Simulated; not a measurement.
RhCl diphenylporphyrin (C₃₂H₂₀ClN₄Rh), 58 atoms. Hardware: 4 threads of AMD EPYC 7R13 on a shared host and a share (37 GiB) of an NVIDIA H100 80GB HBM3.

In the def2 sets Rh takes a core potential; there is no spin–orbit coupling. Correlated methods freeze 41 core orbitals; core or outer-core shells of Rh are correlated, in sets that lack core-valence functions. Single mean-field runs in def2-TZVP are fitted with def2-universal-jkfit.

How many basis functions does each of these runs have, and roughly what does it cost? PBE0-D4/def2-TZVP, charge 0 triplet, energy, from earlier orbitals; MP2/def2-SVP, charge 0 singlet, energy, from earlier orbitals; r2SCAN-D4/def2-TZVP, charge 0 triplet, energy, from earlier orbitals; PBE-D4/def2-TZVP, charge 0 singlet, energy and forces, from earlier orbitals; HF/def2-TZVP, charge 0 singlet, energy, from earlier orbitals; r2SCAN-D4/def2-TZVP, charge 1 doublet at the geometry of the charge 0 singlet, energy, from earlier orbitals; PBE-D4/def2-TZVP, charge 1 doublet at the geometry of the charge 0 singlet, energy, from earlier orbitals; PBE0-D4/def2-TZVP, charge 0 singlet, energy, from earlier orbitals; MP2/def2-SVP, charge 0 triplet, energy, from earlier orbitals; HF/def2-TZVP, charge 0 triplet, energy, from earlier orbitals; PBE-D4/def2-TZVP, charge -1 doublet at the geometry of the charge 0 singlet, energy, from earlier orbitals; r2SCAN-D4/def2-TZVP, charge 0 singlet, energy, from earlier orbitals.

Other jobs shared the machine, so times can vary by a factor of up to 3.

```csv
run,functions,fitting or Cholesky vectors,wall time,peak host memory (GiB)
"PBE0-D4/def2-TZVP, charge 0 singlet, energy, from earlier orbitals",1313,3451,7.5 s,1.4
"HF/def2-TZVP, charge 0 singlet, energy, from earlier orbitals",1313,3451,8.5 s,1.3
"r2SCAN-D4/def2-TZVP, charge 0 singlet, energy, from earlier orbitals",1313,3451,8.5 s,1.5
"PBE-D4/def2-TZVP, charge 0 singlet, energy and forces, from earlier orbitals",1313,3451,9 s,1.5
"r2SCAN-D4/def2-TZVP, charge 0 triplet, energy, from earlier orbitals",1313,3451,31 s,2.6
"PBE0-D4/def2-TZVP, charge 0 triplet, energy, from earlier orbitals",1313,3451,31 s,2.3
"MP2/def2-SVP, charge 0 singlet, energy, from earlier orbitals",653,6796,31 s,1.6
"MP2/def2-SVP, charge 0 triplet, energy, from earlier orbitals",653,6794,34 s,1.6
"PBE-D4/def2-TZVP, charge -1 doublet at the geometry of the charge 0 singlet, energy, from earlier orbitals",1313,3451,37 s,2.3
"r2SCAN-D4/def2-TZVP, charge 1 doublet at the geometry of the charge 0 singlet, energy, from earlier orbitals",1313,3451,50 s,2.7
"PBE-D4/def2-TZVP, charge 1 doublet at the geometry of the charge 0 singlet, energy, from earlier orbitals",1313,3451,52 s,2.4
"HF/def2-TZVP, charge 0 triplet, energy, from earlier orbitals",1313,3451,71 s,2
```
